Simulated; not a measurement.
Hs II, 107 electrons, occupied as [Rn] 5f14 6d5 7s2. Calculated with a radial shooting solver on a logarithmic mesh with Libxc functionals: scalar-relativistic Kohn-Sham, PBEsol, spin-polarised, spherical densities, finite nucleus; open shells are filled with parallel spins first (spin-orbit coupling, left out, can overturn this in heavy ions); Fermi nuclear charge, rms radius 5.97 fm (estimated from 0.836 A^(1/3) + 0.57 fm); hard spherical wall at 2.5 bohr.

Normalised radial functions P(r) = r R(r), r in bohr:

r,7s down
0.001578,0.1104
0.001808,0.1157
0.002088,0.1207
0.002392,0.1247
0.00274,0.1276
0.003139,0.1290
0.003597,0.1287
0.004121,0.1262
0.004721,0.1209
0.005409,0.1125
0.006197,0.1003
0.0071,0.0841
0.008134,0.0634
0.009319,0.0382
0.01068,0.0086
0.01223,-0.0247
0.01401,-0.0605
0.01606,-0.0969
0.01839,-0.1313
0.02107,-0.1600
0.02414,-0.1791
0.02766,-0.1839
0.03169,-0.1703
0.0366,-0.1326
0.04193,-0.0746
0.04804,0.0017
0.05504,0.0880
0.06306,0.1709
0.07224,0.2331
0.08277,0.2560
0.09483,0.2251
0.1086,0.1356
0.1245,-0.0015
0.1426,-0.1573
0.1634,-0.2884
0.1872,-0.3477
0.2144,-0.3012
0.2457,-0.1447
0.2815,0.0855
0.3225,0.3173
0.3695,0.4637
0.4233,0.4555
0.4849,0.2725
0.5556,-0.0406
0.6417,-0.4033
0.7351,-0.6508
0.8422,-0.7095
0.9649,-0.5417
1.105,-0.1774
1.267,0.2947
1.451,0.7485
1.662,1.0443
1.905,1.0501
2.182,0.6861
2.5,0.0000

7s down: eigenvalue 38.698 eV, 6 radial nodes at r = 0.0111, 0.0479, 0.124, 0.268, 0.547, 1.17 bohr, <r> = 1.59 bohr, 90 % of the charge inside 2.10 bohr.

Run time: the run behind this took 0.4 s on one thread (processor not recorded).
